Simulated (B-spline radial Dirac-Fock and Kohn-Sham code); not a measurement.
Relativistic shifts of the levels of Lr⁹⁸⁺

System: lawrencium as Lr⁹⁸⁺, [He] 2s2 2p1.

Both columns are ΔSCF binding energies of the configuration average from a radial B-spline solver: non-relativistic Hartree-Fock with a point nucleus, and Dirac-Fock with a finite nucleus and the Coulomb interaction alone, averaged over the two j levels with weights 2j+1.

```csv
shell,Hartree-Fock (eV),Dirac-Fock (eV),shift (eV),shift (%)
1s,140848.9,168687.2,+27838.30,+19.76
2s,34156.5,42796.1,+8639.58,+25.29
2p,33970.5,37516.4,+3545.91,+10.44
```

Relativity binds 1s, 2s, 2p more strongly, among those listed most of all 2s in relative terms.

Values without a named source are computed, but for edge energies of neutral atoms, which are taken from tables.
